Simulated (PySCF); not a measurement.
Species: C7H8O2S.
Structure used (PBE0-D3(BJ)/def2-SVP), in Å, numbered top down from 1:
```xyz
18
C7H8O2S angstrom
C      2.370    0.627    0.748
S      1.496   -0.899    0.437
O      2.152   -1.548   -0.694
O      1.341   -1.583    1.719
C     -0.120   -0.367   -0.097
C     -0.324   -0.064   -1.442
C     -1.591    0.347   -1.851
C     -2.629    0.438   -0.923
C     -2.411    0.113    0.417
C     -1.148   -0.295    0.839
H      1.859    1.182    1.544
H      3.375    0.322    1.071
H      2.425    1.209   -0.180
H      0.498   -0.176   -2.152
H     -1.772    0.586   -2.901
H     -3.622    0.756   -1.249
H     -3.232    0.171    1.135
H     -0.948   -0.577    1.875
```

The closed-shell ground state was solved at several levels (PySCF, density fitting, gas phase, non-relativistic).

| level | basis functions | total energy (Eh) | HOMO (eV) | LUMO (eV) | gap (eV) | dipole (D) |
| --- | --- | --- | --- | --- | --- | --- |
| PBE0/pcSseg-1 | 217 | -819.4535 | -8.02 | -1.35 | 6.67 | 5.06 |
| wB97X-D/def2-SVPD | 277 | -819.5824 | -9.80 | 0.31 | 10.11 | 5.26 |

(1) What might KT2/pcSseg-1 (217 basis functions) give for the same quantities?

(2) Over all these levels, which gives the widest orbital gap and which the narrowest?

(3) How far do the dipole and the HOMO energy spread over the levels?

## Answers

(1) Total energy -830.2330 Eh, HOMO -6.85 eV, LUMO -2.16 eV, gap 4.69 eV, dipole 4.75 D.

(2) wB97X-D/def2-SVPD (range-separated hybrid) has the widest, 10.11 eV, and KT2/pcSseg-1 (GGA) the narrowest, 4.69 eV. Functional and basis both differ between the two, so the spread mixes both effects.

(3) The dipole runs from 4.75 to 5.26 D (mean 5.03 D) and the HOMO from -9.80 to -6.85 eV.

One conformer stands for the species.

The pairwise dispersion term of wB97X-D wasn't added to the energies; at a given geometry it leaves orbitals and properties as they are.

Wall times with 18 atoms in the input: PBE0/pcSseg-1 NMR shielding, 37 s; KT2/pcSseg-1 NMR shielding, 54 s; TDDFT wB97X-D/def2-SVPD, 10 min. They ran on one thread (processor not recorded). This isn't a like-for-like benchmark.
